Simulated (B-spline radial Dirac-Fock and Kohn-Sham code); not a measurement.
L3 emission of Mt⁴⁺

System: Mt⁴⁺ in the configuration [Rn] 5f14 6d5 (predicted ground configuration).

The computed values come from a radial B-spline solver: one-electron (LDA, Dirac) transition rates at Dirac-Fock energies.

| line | multipole | energy (eV) | rate (s⁻¹) | share (%) |
| --- | --- | --- | --- | --- |
| Lℓ | E1 | 15944.3 | 6.88e+14 | 5.75 |
| L3-M2 | E2 | 16442.6 | 9.29e+12 | 0.0777 |
| L3-M3 | E2 | 18661.8 | 8.96e+12 | 0.0749 |
| Lα2 | E1 | 19418.8 | 8.75e+14 | 7.31 |
| Lα1 | E1 | 19807.8 | 7.66e+15 | 64.0 |
| Lβ6 | E1 | 22804.9 | 1.78e+14 | 1.49 |
| L3-N3 | E2 | 23673.1 | 2.61e+12 | 0.0218 |
| Lβ15 | E1 | 24041.5 | 1.87e+14 | 1.56 |
| Lβ2 | E1 | 24146.3 | 1.76e+15 | 14.7 |
| L3-N6 | E2 | 24631.6 | 4.39e+12 | 0.0367 |
| L3-N7 | E2 | 24661.2 | 2.36e+13 | 0.197 |
| Lβ7 | E1 | 24841.4 | 5.17e+13 | 0.432 |
| L3-O4 | E1 | 25274.8 | 4.40e+13 | 0.368 |
| Lβ5 | E1 | 25300.1 | 4.16e+14 | 3.48 |
| L3-P1 | E1 | 25418.8 | 1.21e+13 | 0.101 |
| L3-O7 | E2 | 25487.8 | 4.81e+12 | 0.0403 |
| L3-P4 | E1 | 25535.7 | 2.90e+12 | 0.0243 |
| L3-P5 | E1 | 25538.3 | 2.70e+13 | 0.225 |

The listed lines hold 100.0 % of the radiative rate. The radiative width is 7.87 eV in the length form and 8.00 eV in the velocity form; the two differ because the transition energies are not eigenvalue differences of the potential that gave the orbitals.
